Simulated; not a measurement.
```yaml
crystal:
  periodic: [false, false, false]
  atoms:
    - {symbol: Si, position_ang: [-0.004665, 0.004677, 0.931186]}
    - {symbol: I, position_ang: [2.342102, -0.032925, -0.297719]}
    - {symbol: Xx, position_ang: [-1.141587, 2.038772, -0.326897]}
    - {symbol: I, position_ang: [-1.195850, -2.010524, -0.306570]}
basis:
  gaussian: {orbitals: def2-mTZVPP}
total_charge: -2
magnetization: {spin_polarized: true, initial_magnetization: 1}
hamiltonian: {xc: {name: PBE-QIDH}}
scf: {omitted_lower_state_checks: [starts]}
output: {forces: true}
```

```sh
$ dft run in.yaml --threads 2 --pin off --events-out ev --progress --plain --max-ram 4352MiB
```

Question: Predict how the program answers.

Answer: The program refused the input. An element symbol is wrong.
```
Error: YAML parse error: error: line 6 column 16: `Xx` is not an element symbol (H … Og, case-exact)
 --> <input>:6:16
4 |     - {symbol: Si, position_ang: [-0.004665, 0.004677, 0.931186]}
5 |     - {symbol: I, position_ang: [2.342102, -0.032925, -0.297719]}
6 |     - {symbol: Xx, position_ang: [-1.141587, 2.038772, -0.326897]}
7 |     - {symbol: I, position_ang: [-1.195850, -2.010524, -0.306570]}
8 | basis:
```

Timing: the run behind this (4 atoms in its input) lasted 0.05 s of wall time on 2 threads of Arm Neoverse V1. The host was shared, and the program was a development build.
